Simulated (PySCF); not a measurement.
Molecule: sum formula LiO4H8, net charge 1, singlet state. It need not be the lowest isomer of its formula. SMILES: [OH2]->[Li+](<-[OH2])(<-[OH2])<-[OH2]
Geometry: optimised at B3LYP-D3(BJ)/def2-TZVP (unnamed code).

Dispersion corrections to the total energy (kcal/mol) from the dftd3 and dftd4 libraries through PySCF: D3(BJ) without and D4 with the three-body term, each with the damping fitted for the functional named.

```json
[
 {"functional": "HSE06", "D3(BJ)": "-2.68", "D4": "[?]"},
 {"functional": "revPBE", "D3(BJ)": "[?]", "D4": "-7.76"},
 {"functional": "r2SCAN", "D3(BJ)": "-1.24", "D4": "-0.83"},
 {"functional": "BLYP", "D3(BJ)": "-7.95", "D4": "-5.66"},
 {"functional": "HF", "D3(BJ)": "-27.56", "D4": "-8.33"},
 {"functional": "PBE", "D3(BJ)": "[?]", "D4": "-2.74"},
 {"functional": "BP86", "D3(BJ)": "-6.10", "D4": "-3.71"}
]
```

Fill in the missing entries.


- HSE06, D4: -2.22
- revPBE, D3(BJ): -9.37
- PBE, D3(BJ): -3.90
